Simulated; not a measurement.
Start from `N=C[CH2][SnH3]` and change one atom or group to get `N=CC[SiH2][SiH3]`.

PBE0-D4/def2-TZVP geometries, multiplicity 1. Each molecule was computed in one conformer, which needn't be the lowest.

Elements past krypton have def2 core potentials.

| property | `N=C[CH2][SnH3]` |
| --- | --- |
| LUMO energy (PBE/def2-TZVPP) / eV | -1.44 |
| HOMO energy (B3LYP/def2-TZVPP) / eV | -7.30 |
| size of the dipole moment (B3LYP/def2-TZVPP) / D | 1.89 |
| size of the dipole moment (ωB97M-V/def2-TZVPP) / D | 1.91 |
| HOMO–LUMO gap (B3LYP/def2-TZVPP) / eV | 6.60 |
| HOMO–LUMO gap (ωB97M-V/def2-TZVPP) / eV | 11.14 |

(1) What does the change do to each property? (An estimate is asked.)

Results:

(1) The program gave:
```
                                          property  `N=CC[SiH2][SiH3]`  shift
                 LUMO energy (PBE/def2-TZVPP) / eV               -1.50  -0.06
               HOMO energy (B3LYP/def2-TZVPP) / eV               -7.38  -0.08
  size of the dipole moment (B3LYP/def2-TZVPP) / D                2.38   0.49
size of the dipole moment (ωB97M-V/def2-TZVPP) / D                2.38   0.47
             HOMO–LUMO gap (B3LYP/def2-TZVPP) / eV                6.68   0.08
           HOMO–LUMO gap (ωB97M-V/def2-TZVPP) / eV               11.54   0.40
```

Dipoles are sizes alone; their direction can turn.

B3LYP here is the variant with VWN-RPA as its local correlation; programs differ in this.

Positive LUMOs are unbound, so they and the gaps depend on the basis.

Wall times of runs on species here (11 to 14 atoms): PBE0-D4/def2-TZVPP single point (2 runs), 2.6 to 4.3 s each; wB97M-V/def2-TZVPP single point (2 runs), 11 to 16 s each; PBE0-D4/def2-TZVP relaxation (2 runs), 25 to 53 s each. They ran on 4 threads of Arm Neoverse V1. The hosts were shared with other jobs. The program was a development build.
